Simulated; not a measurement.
The gradient vanishes at this geometry of NH4 (point group D2h).

```xyz
5

N      0.0000     0.0000     0.0000
H      1.2789     0.0000     0.0000
H      0.0000     1.0090     0.0000
H     -1.2789     0.0000     0.0000
H      0.0000    -1.0090     0.0000
```
Charge 0, spin multiplicity 2.

**Question.** Minimum or saddle, according to PBE/6-31G, unrestricted as run?

**Answer.** Saddle of order 2, 2066i, 1664i cm⁻¹. Vibrational wavenumbers (cm⁻¹): 2066i, 1664i, 569, 1258, 1531, 1638 (the lowest ones). The lowest imaginary mode moves mainly H2, H4, H3, H5. Stepping along the imaginary modes and relaxing lowers the energy by 60.3 kcal/mol: it ends as a complex of H3N + H (closest contact N1···H2 2.2 Å), SMILES N.[H], and the point group is then C3v (minimum). At the final point <S²> = 0.75. At the end point: Which piece holds the spin is not read from the run.
